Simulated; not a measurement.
One change: `OCCN[SiH3]` becomes `[SiH3]N[CH2][GeH3]`.

PBE0-D4/def2-TZVP geometries, multiplicity 1. Each molecule was computed in one conformer, which needn't be the lowest.

Scalar relativity is left out up to krypton.

```csv
property,`OCCN[SiH3]`
zero-point energy (PBE0-D4/def2-TZVP) / kJ/mol,296.9
HOMO energy (ωB97M-V/def2-TZVPP) / eV,-9.12
LUMO energy (PBE0/def2-TZVPP) / eV,0.47
size of the dipole moment (B3LYP/def2-TZVPP) / D,1.86
HOMO–LUMO gap (PBE/def2-TZVPP) / eV,5.06
LUMO energy (PBE/def2-TZVPP) / eV,-0.37
```

(1) Give the same properties after the change, and the shifts. (An estimate is asked.)

Results:

(1) The program gave:
| property | `[SiH3]N[CH2][GeH3]` | shift |
| --- | --- | --- |
| zero-point energy (PBE0-D4/def2-TZVP) / kJ/mol | 242.1 | -54.8 |
| HOMO energy (ωB97M-V/def2-TZVPP) / eV | -9.02 | 0.10 |
| LUMO energy (PBE0/def2-TZVPP) / eV | 0.24 | -0.23 |
| size of the dipole moment (B3LYP/def2-TZVPP) / D | 0.76 | -1.10 |
| HOMO–LUMO gap (PBE/def2-TZVPP) / eV | 4.87 | -0.19 |
| LUMO energy (PBE/def2-TZVPP) / eV | -0.59 | -0.22 |

The zero-point energy changes by -54.8 kJ/mol with -3 modes. Dipoles are sizes alone; their direction can turn.

B3LYP here is the variant with VWN-RPA as its local correlation; programs differ in this.

Positive LUMOs are unbound, so they and the gaps depend on the basis.

Wall times of runs on species here (13 to 14 atoms): PBE0-D4/def2-TZVPP single point (2 runs), 4 to 4.4 s each; B97M-V/def2-TZVPP single point (2 runs), 6.5 to 12 s each; PBE0-D4/def2-TZVP relaxation (2 runs), 45 to 52 s each; PBE0-D4/def2-TZVP vibrational analysis (2 runs), 2.3 to 3.7 min each. They ran on 4 threads of Arm Neoverse V1 (where recorded). Some hosts were shared with other jobs. The program was a development build.
